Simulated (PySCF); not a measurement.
# Structure elucidation problem

The spectra below were simulated for a compound C5H10ClNSi2.

¹H NMR (500 MHz, computed): δ 4.79 (m, 1H), 4.71 (m, 1H), 4.45 (m, 1H), 3.78 (m, 1H), 2.54 (m, 1H), 2.29 (m, 1H), 1.66 (m, 1H), 0.86 (m, 1H), 0.41 (m, 1H), 0.05 (m, 1H).

¹³C{¹H} NMR (computed): δ 125.9 (C), 49.8 (CH), 31.6 (CH2), 9.1 (CH2), -12.1 (CH2).

All values are calculated (PySCF 2.14.0 with density-fitted response routines): geometry from GFN2-xTB, shieldings: GIAO PBE0/pcSseg-1. Single conformer, no solvent, no relativistic terms.

Chemical shifts δ = σref − σ; TMS for ¹H, ¹³C, all at this level.

Task: Propose a structure and justify it.

Result: 
- Rings plus π bonds: 3 (1 ring in the answer).
- 5 carbon signals for 5 carbons: no two carbons are equivalent.
- Carbon types of the structure: 1 × C, 1 × CH, 3 × CH2, leaving 3 H on heteroatoms.
- δC 125.9: nitrile carbon; this is the usual window of a C≡N carbon, which has no attached hydrogen.
- δC 49.8: sp3 CH bonded to Cl and Si; deshielded by the electronegative neighbour.
- δC 31.6: sp3 CH2 in a ring; saturated and bonded to C and H only.
- δC 9.1: sp3 CH2 bonded to Si; an electropositive neighbour leaves it electron-rich and shielded.
- δC -12.1: sp3 CH2 bonded to 2 Si; an electropositive neighbour leaves it electron-rich and shielded.
- δH 3.78: hydrogen on an sp3 CH bonded to Cl and Si; its carbon carries Cl, which withdraws density.
- δH 0.41, 0.05: hydrogen on an sp3 CH2 bonded to 2 Si; an electropositive neighbour shields it, as in TMS itself.

These data were computed for `N#C[Si@@H]1CC[C@@H](Cl)[SiH2]C1`.

This is the structure that produced the data.

Carbons that carry Cl, above all several Cl atoms, come out too deshielded, partly because spin–orbit coupling is missing. Shifts are as computed. Against solution values, carbons near 30 ppm lie about +3 ppm off and those near 130 ppm about +5 ppm; carbons on Cl a further +6 ppm. Of 1309 compounds with measured shifts, 239 miss one by over three times the rms of a fit or turn the order of signals round; such compounds aren't used in these exercises. No couplings were computed; multiplicities are counted from neighbouring protons, with m where these are inequivalent, close in shift, in a saturated or five-membered ring or joined by F or P, and br s for small geminal =CH2 splittings.

The PBE0/pcSseg-1 NMR shielding run behind this (19 atoms in its input) took 1.9 min (wall time) on one thread of Arm Neoverse N1, with a peak memory of 0.99 GiB. The host was shared with other jobs.
